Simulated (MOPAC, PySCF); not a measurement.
Pair of molecules: HF (SMILES F) (first 2 atoms) with C3H6O (SMILES CC(C)=O); geometry from B3LYP-D3(BJ)/def2-TZVP, rigid monomers moved along the line of their centres of mass till H2···O6 is 2.91 Å.
(charge 0, multiplicity 1):
```xyz
12

F      0.548    -0.266     0.370
H     -0.028    -0.299     1.130
C      1.070     0.063     4.838
C     -0.414    -0.180     4.865
C     -1.078    -0.251     6.212
O     -1.068    -0.312     3.845
H      1.262     1.093     5.154
H      1.577    -0.586     5.554
H      1.472    -0.083     3.838
H     -2.159    -0.268     6.103
H     -0.750    -1.161     6.723
H     -0.772     0.590     6.837
```

Monomers are frozen at their geometry in the pair; levels with a basis set take the counterpoise correction. Rows marked so take none.

Rows in 3-21G, 6-31G* carry no dispersion term and start afresh at each structure (6-31G* with six Cartesian d functions). The state that PM7 reach isn't checked; PM7 holds dispersion and hydrogen-bond terms.

Codes used: MOPAC for PM7 (differences of heats of formation); PySCF for 3-21G rows, 6-31G* rows. Each number belongs to the level named beside it.

### Question
One of these levels gives -3.85 kcal/mol for the interaction energy. Which?
A. HF/3-21G (no counterpoise)
B. BP86/6-31G* (no counterpoise)
C. PM7

### Answer
B, BP86/6-31G* (no counterpoise). The others give -2.44 (PM7), -4.40 (HF/3-21G (no counterpoise))
